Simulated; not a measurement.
Charge is removed step by step from the 7s level of No, starting from [Rn] 5f14 7s2. Method: scalar-relativistic Kohn-Sham, PBE, spin-unpolarised, spherical densities, finite nucleus; Fermi nuclear charge, rms radius 5.9 fm (estimated from 0.836 A^(1/3) + 0.57 fm); computed with a radial shooting solver on a logarithmic mesh with Libxc functionals.

| removed (e) | E - E(0) (eV) | eigenvalue (eV) | E minus straight line (eV) |
|---|---|---|---|
| 0 | 0.000 | -4.115 | 0.000 |
| 0.25 | 1.193 | -5.446 | -0.523 |
| 0.5 | 2.726 | -6.835 | -0.706 |
| 0.75 | 4.612 | -8.274 | -0.536 |
| 1 | 6.864 | -9.764 | 0.000 |

Removing the whole electron costs 6.864 eV by Delta-SCF, against 4.115 eV from minus the eigenvalue at the starting occupation. Slater's transition state (half an electron removed) gives 6.835 eV. Integrating minus the eigenvalue over the occupation (Janak's theorem) gives 6.869 eV. In this scalar-relativistic scheme the density is built from large components alone, so the theorem holds only approximately. The mean slope of the eigenvalue, de/dn, is 5.65 eV per electron. Ionisation energy of No in the NIST Atomic Spectra Database: 6.626 eV (measured).

Beside tabulated values, note that spin-unpolarised runs miss the spin-polarisation part of the exchange energy of open shells, and scalar-relativistic runs lack spin-orbit coupling.

Timing: 5 timed runs behind this took 0.2 to 0.21 s of wall time each (median 0.21 s), on one thread (processor not recorded).
